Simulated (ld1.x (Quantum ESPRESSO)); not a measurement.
**Building the TM potential for Ra (Z = 88) (PBEsol, scalar-relativistic).**

- Element: radium (Ra)
- Generator: ld1.x (Quantum ESPRESSO) 7.5
- Type: norm-conserving Troullier–Martins (Kleinman–Bylander form)
- Functional: PBEsol
- Relativity: scalar-relativistic
- Frozen core: [Xe] 4f14 5d10 6s2
- Valence charge: 8
- Reference configuration: 6p6 6d0 7s2 7p0
- Partial waves: 7s (bound): rc 4.20 bohr; 6d (bound, empty): rc 4.20 bohr; 6p (bound): rc 3.30 bohr
- Local potential: the p channel
- Core correction: a·sin(br)/r model core inside 1.65 bohr

All-electron outer shells of the reference configuration (PBEsol, scalar-relativistic, ld1.x):

```tsv
shell	level (eV)	outermost node (bohr)	outermost maximum (bohr)
5d	-69.18	0.46	0.88
6s	-35.03	0.86	1.51
6p	-16.60	0.98	1.84
7s	-3.31	2.00	4.10
6d	-1.33	1.22	3.03
7p	-0.99	2.56	5.67
```

Results:

* Cutoffs needed: 8 Ry and 15 Ry (the cutoffs (Ry, on a coarse ladder) from which the occupation-weighted sum of valence levels, in a spherical-Bessel basis at the reference potential, stays within 10 and 1 mRy of its value at 400 Ry)
* Ghost test: ghost state, extra bound levels that the all-electron valence spectrum of the same l lacks: s at -11.9 eV; a true bound ghost makes a file unfit for plane-wave use (spherical-Bessel basis up to 400 Ry, 20 bohr box)
* Configuration tests: 5 of 7 tests not solved or not reliable; not counted: 6p5 6d0 7s2 7p0 (solver errors, printed error -10.4 eV); 6p6 6d0 7s0 7p2 (solver errors, printed error -6.5 eV); 6p6 6d0 7s1 7p0 (solver errors, printed error -2.4 eV); 2 more

Generation and tests took about 2.3 s on one core of a shared server CPU.
